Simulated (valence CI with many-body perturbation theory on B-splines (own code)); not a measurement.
# E1 transitions of Bk65+

Level of theory: relativistic CI+MBPT: four valence electrons over a frozen Dirac-Fock core [Ar] 3d10, radial functions for each j: 11 s, 11 p, 9 d, 7 f, 5 g, 2 h, 1 i, with the one-electron correlation potential Σ1, the two-electron term Σ2, the three-electron term Σ3, Breit, model QED; selected CI, second order for the rest (own B-spline code, finite nucleus).

The last digits are not significant, and no measured levels were compared; by estimate large intervals hold to a few tenths of a per cent, small ones and those within an open d or f shell to about a per cent.

Lines 151 to 200 of 249 in falling wavelength, among levels below 101.267 Ry, chosen from the strongest by gf and those to the six lowest levels. Wavelengths and rates use the calculated energies. Electric multipoles are in the length gauge, E1 and E2 with the static RPA response of the core. Weak lines are less certain than strong ones. Lines between different terms over intervals too small for the method are left out, as are lines whose strength nearly cancels. The highest levels of a list are the least certain.

Levels are named by their leading jj configuration (3d3/2^4 stands for four electrons in 3d with j = 3/2), which in mixed levels can hold well under half, so a name can repeat and another be missing. Letters in brackets count levels of one name in rising energy.

```tsv
λ vac (Å)	Upper	Lower	A (s⁻¹)	log gf	Branch %
20.86	(4s 4p1/2^2 4p3/2) J=1	(4s^2 4p1/2^2) J=0	3.73e+12	-0.14	96.9
20.86	(4s 4p1/2 4p3/2 4d3/2) J=3 [b]	(4s^2 4p1/2 4d3/2) J=2	1.94e+12	-0.05	22.5
20.83	(4s 4p1/2 4p3/2^2) J=2 [b]	(4s^2 4p1/2 4p3/2) J=2	6.65e+12	0.33	98.2
20.82	(4s 4p1/2 4p3/2 4d3/2) J=1 [b]	(4s^2 4p1/2 4d3/2) J=2	2.55e+12	-0.30	29.3
20.76	(4s 4p1/2 4p3/2 4d3/2) J=2 [c]	(4s^2 4p1/2 4d3/2) J=2	5.70e+11	-0.73	5.3
20.75	(4s 4p1/2 4p3/2^2) J=1 [b]	(4s^2 4p1/2 4p3/2) J=2	5.95e+12	0.06	68.8
20.72	(4s 4p1/2 4p3/2 4d5/2) J=1 [c]	(4s^2 4p1/2 4d5/2) J=2	2.18e+12	-0.38	62.0
20.71	(4s 4p1/2 4p3/2 4d5/2) J=2 [c]	(4s^2 4p1/2 4d5/2) J=3	3.98e+12	0.11	70.9
20.71	(4s 4p1/2 4p3/2 4d3/2) J=1 [c]	(4s^2 4p1/2 4d3/2) J=2	4.55e+12	-0.06	54.9
20.69	(4s 4p1/2 4p3/2 4d3/2) J=3 [c]	(4s^2 4p1/2 4d3/2) J=2	5.28e+12	0.38	65.9
20.67	(4s 4p1/2 4p3/2^2) J=1 [a]	(4s^2 4p1/2 4p3/2) J=1	4.64e+12	-0.05	93.4
20.66	(4p1/2^2 4p3/2^2) J=2	(4s 4p1/2^2 4p3/2) J=2	2.37e+12	-0.12	42.6
20.65	(4s 4p1/2 4p3/2 4d5/2) J=2 [c]	(4s^2 4p1/2 4d5/2) J=2	4.75e+11	-0.82	8.5
20.65	(4s 4p1/2 4p3/2 4d5/2) J=3 [d]	(4s^2 4p1/2 4d5/2) J=3	4.17e+12	0.27	69.5
20.62	(4s 4p1/2 4p3/2^2) J=2 [b]	(4s^2 4p1/2 4p3/2) J=1	7.13e+10	-1.64	1.1
20.56	(4s 4p1/2 4p3/2 4d5/2) J=2 [d]	(4s^2 4p1/2 4d5/2) J=3	1.66e+12	-0.28	22.3
20.54	(4s 4p1/2 4p3/2^2) J=1 [b]	(4s^2 4p1/2 4p3/2) J=1	2.64e+12	-0.30	30.5
20.50	(4s 4p1/2 4p3/2 4d5/2) J=2 [d]	(4s^2 4p1/2 4d5/2) J=2	3.46e+12	0.04	46.6
20.17	(4s 4p1/2 4p3/2 4d3/2) J=0 [a]	(4s 4p1/2^2 4p3/2) J=1	5.44e+11	-1.48	89.4
20.17	(4s 4p1/2 4p3/2 4d3/2) J=1 [a]	(4s 4p1/2^2 4p3/2) J=1	8.78e+06	-5.79	0.0
20.14	(4s 4p1/2 4p3/2 4d3/2) J=2 [a]	(4s 4p1/2^2 4p3/2) J=1	2.97e+11	-1.04	24.3
20.07	(4s 4p1/2 4p3/2 4d3/2) J=1 [d]	(4s^2 4p1/2 4d3/2) J=2	1.40e+11	-1.60	0.9
19.97	(4s 4p1/2 4p3/2 4d3/2) J=2 [d]	(4s^2 4p1/2 4d3/2) J=2	1.10e+12	-0.48	6.8
19.51	(4s 4p1/2 4p3/2 4d3/2) J=1 [a]	(4s 4p1/2^2 4p3/2) J=2	9.24e+10	-1.80	42.3
19.48	(4s 4p1/2 4p3/2 4d3/2) J=2 [a]	(4s 4p1/2^2 4p3/2) J=2	6.43e+11	-0.74	52.5
19.35	(4s 4p1/2 4p3/2 4d3/2) J=3 [a]	(4s 4p1/2^2 4p3/2) J=2	1.44e+11	-1.25	48.0
19.29	(4s 4p1/2 4p3/2 4d3/2) J=2 [b]	(4s 4p1/2^2 4p3/2) J=1	1.34e+11	-1.43	2.6
19.12	(4s 4p1/2 4p3/2 4d3/2) J=1 [b]	(4s 4p1/2^2 4p3/2) J=1	3.14e+11	-1.29	3.6
19.11	(4s 4p1/2 4p3/2 4d5/2) J=2 [b]	(4s^2 4p1/2 4d3/2) J=1	4.74e+11	-0.89	18.0
19.07	(4s 4p1/2 4p3/2 4d3/2) J=2 [c]	(4s 4p1/2^2 4p3/2) J=1	3.89e+10	-1.97	0.4
19.02	(4s 4p1/2 4p3/2 4d3/2) J=1 [c]	(4s 4p1/2^2 4p3/2) J=1	2.61e+10	-2.37	0.3
18.86	(4s^2 4d3/2^2) J=2	(4s^2 4p1/2 4d3/2) J=1	1.07e+13	0.45	54.4
18.82	(4s 4p1/2 4p3/2 4d5/2) J=2 [a]	(4s^2 4p1/2 4d3/2) J=2	4.60e+09	-2.91	0.3
18.68	(4s 4p1/2 4p3/2 4d3/2) J=2 [b]	(4s 4p1/2^2 4p3/2) J=2	1.33e+12	-0.46	25.4
18.63	(4s^2 4p3/2 4d3/2) J=2	(4s^2 4p1/2 4p3/2) J=2	7.12e+12	0.27	59.6
18.60	(4s 4p1/2 4p3/2 4d5/2) J=3 [a]	(4s^2 4p1/2 4d3/2) J=2	3.12e+08	-3.95	0.0
18.57	(4s^2 4p3/2 4d3/2) J=3	(4s^2 4p1/2 4p3/2) J=2	7.98e+12	0.46	100.0
18.56	(4s 4p1/2 4p3/2 4d5/2) J=0	(4s^2 4p1/2 4d3/2) J=1	2.55e+12	-0.88	57.9
18.55	(4s^2 4p3/2 4d3/2) J=1	(4s^2 4p1/2 4p3/2) J=2	1.26e+12	-0.71	12.5
18.55	(4s 4p1/2 4p3/2 4d3/2) J=3 [b]	(4s 4p1/2^2 4p3/2) J=2	6.57e+12	0.38	76.5
18.52	(4s 4p1/2 4p3/2 4d3/2) J=1 [b]	(4s 4p1/2^2 4p3/2) J=2	5.70e+12	-0.06	65.5
18.49	(4s 4p1/2 4p3/2 4d3/2) J=1 [d]	(4s 4p1/2^2 4p3/2) J=1	1.25e+13	0.28	76.9
18.48	(4s^2 4d3/2^2) J=0	(4s^2 4p1/2 4d3/2) J=1	1.78e+13	-0.04	97.5
18.48	(4s 4p1/2 4p3/2 4d3/2) J=2 [c]	(4s 4p1/2^2 4p3/2) J=2	9.97e+12	0.41	92.7
18.46	(4s^2 4p3/2 4d3/2) J=2	(4s^2 4p1/2 4p3/2) J=1	4.81e+12	0.09	40.3
18.43	(4s 4p1/2 4p3/2 4d3/2) J=1 [c]	(4s 4p1/2^2 4p3/2) J=2	3.56e+12	-0.26	43.0
18.42	(4s 4p1/2 4p3/2 4d3/2) J=3 [c]	(4s 4p1/2^2 4p3/2) J=2	2.65e+12	-0.03	33.0
18.42	(4s 4p1/2 4p3/2 4d5/2) J=3 [b]	(4s^2 4p1/2 4d3/2) J=2	1.40e+09	-3.30	0.1
18.40	(4s 4p1/2 4p3/2 4d3/2) J=2 [d]	(4s 4p1/2^2 4p3/2) J=1	7.75e+12	0.29	47.5
18.39	(4s^2 4p3/2 4d3/2) J=0	(4s^2 4p1/2 4p3/2) J=1	9.58e+12	-0.31	100.0
```

Run time: the run behind this took 2.9 min of wall time on one thread of Arm Neoverse V2. The host was shared, so the time is rough.
